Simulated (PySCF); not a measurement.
C₂H₃ClF₂Si, SMILES Cl/C=C\[SiH](F)F.

The structure is a stationary point at PBE-D3(BJ)/def2-SVP. The structure was generated by enumeration; whether it is a known compound was not checked. The values are those of a single conformer.

Two levels are set side by side: PBE/def2-TZVP (PySCF) and M06-2X/def2-TZVP (PySCF). Same geometry, gas phase. Differences are taken from unrounded values.

```csv
quantity,M06-2X,PBE,PBE minus M06-2X
orbital gap (eV),8.70,4.52,-4.18
highest occupied level (eV),-9.41,-7.02,2.39
lowest empty level (eV),-0.71,-2.50,-1.79
dipole moment (D),2.60,2.47,-0.13
mean polarisability (bohr³),57.2,60.2,3.0
```

PBE's occupied levels lie high since its potential decays too fast outside the molecule; exact exchange lowers them and widens the gap. Loosely held outer electrons make PBE densities more polarisable. Differences between two approximate levels are no errors against the true value.

Rough cost on one machine, each run with all the roots and properties that it gave: M06-2X against PBE about 4 times.
